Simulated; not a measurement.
C₉H₂₈Si₁₃, a nanocrystal cut from zinc blende SiC (hydrogen-capped), relaxed as a singlet with RKS PBE-D4/def2-SVP, starting from the GFN2-xTB geometry. Force threshold 0.03 eV/Å.

Single mean-field runs in def2-SVP are fitted with def2-universal-jkfit.

Start:

```xyz
50

Si    3.136    0.263    1.140
Si    1.184    2.581    1.775
Si    2.238   -2.702    1.536
Si    2.639   -1.558   -1.342
Si    0.675    0.761   -0.693
Si    0.194   -1.054   -3.171
Si   -0.224   -2.195   -0.310
Si   -1.776    1.280   -2.532
Si    0.274   -0.366    2.180
Si   -1.697    1.965    2.815
Si   -2.199    0.147    0.332
Si   -1.283    3.091   -0.068
Si   -2.690   -1.681   -2.147
C     3.235   -1.504    0.458
C     1.324    0.813    1.106
C    -0.641    3.094    1.717
C     0.436   -2.129    1.476
C     0.824   -1.016   -1.385
C    -1.153    1.326   -0.744
C    -1.620   -0.500   -3.172
C    -2.038   -1.616   -0.371
C    -1.540    0.213    2.118
H     3.667    0.307    2.519
H     3.979    1.172    0.337
H     2.004    3.515    0.977
H     1.693    2.652    3.161
H     2.739   -2.701    2.925
H     2.364   -4.087    1.042
H     3.472   -0.675   -2.185
H     2.788   -2.924   -1.890
H     1.493    1.683   -1.536
H     1.003   -0.169   -4.033
H     0.313   -2.413   -3.737
H    -0.135   -3.592   -0.818
H    -1.000    2.203   -3.386
H    -3.185    1.724   -2.604
H     0.748   -0.354    3.593
H    -1.235    2.014    4.217
H    -3.108    2.401    2.820
H    -3.632    0.554    0.320
H    -0.499    4.029   -0.898
H    -2.683    3.563   -0.107
H    -2.618   -3.056   -2.680
H    -4.110   -1.282   -2.198
H     4.278   -1.816    0.478
H    -0.718    4.110    2.102
H    -0.162   -2.803    2.090
H    -1.979   -0.521   -4.201
H    -2.637   -2.289    0.241
H    -2.138   -0.458    2.734
```

```
step   energy (eV)  largest force component (eV/Å)  SCF passes
   1  -112103.8459                           0.592          20
   2  -112104.0879                           0.237          20
   3  -112104.1091                           0.042          20
   4  -112104.1094                           0.007          14
```

Force components are those of the run's own axes.

End:

```xyz
50

Si    3.138    0.255    1.140
Si    1.175    2.583    1.777
Si    2.245   -2.707    1.539
Si    2.643   -1.562   -1.336
Si    0.670    0.754   -0.688
Si    0.185   -1.053   -3.173
Si   -0.228   -2.189   -0.302
Si   -1.778    1.274   -2.535
Si    0.268   -0.370    2.174
Si   -1.700    1.972    2.821
Si   -2.192    0.140    0.336
Si   -1.283    3.092   -0.060
Si   -2.695   -1.683   -2.154
C     3.257   -1.515    0.461
C     1.320    0.810    1.105
C    -0.647    3.115    1.729
C     0.438   -2.129    1.476
C     0.822   -1.017   -1.382
C    -1.151    1.322   -0.741
C    -1.632   -0.502   -3.193
C    -2.038   -1.616   -0.375
C    -1.539    0.216    2.119
H     3.656    0.309    2.556
H     3.971    1.192    0.300
H     2.012    3.515    0.935
H     1.699    2.632    3.191
H     2.753   -2.690    2.960
H     2.364   -4.117    1.017
H     3.472   -0.639   -2.193
H     2.767   -2.958   -1.895
H     1.499    1.686   -1.539
H     1.019   -0.131   -4.027
H     0.315   -2.450   -3.727
H    -0.116   -3.595   -0.841
H    -0.960    2.214   -3.385
H    -3.215    1.733   -2.579
H     0.772   -0.335    3.597
H    -1.212    2.013    4.248
H    -3.142    2.414    2.808
H    -3.636    0.578    0.303
H    -0.465    4.028   -0.916
H    -2.721    3.547   -0.112
H    -2.601   -3.089   -2.696
H    -4.143   -1.263   -2.196
H     4.325   -1.828    0.478
H    -0.721    4.156    2.117
H    -0.176   -2.815    2.104
H    -1.994   -0.518   -4.246
H    -2.648   -2.303    0.255
H    -2.150   -0.474    2.745
```

By distances, no bond broke or formed. The bond that changes most is Si3–H27, from 1.48 to 1.51 Å (atoms count from 1).

No frequencies were taken in this run, so the end may be a saddle point.

It took 29 s on 2 threads of AMD EPYC 7R13 on a shared host and a share (18 GiB) of an NVIDIA H100 80GB HBM3.
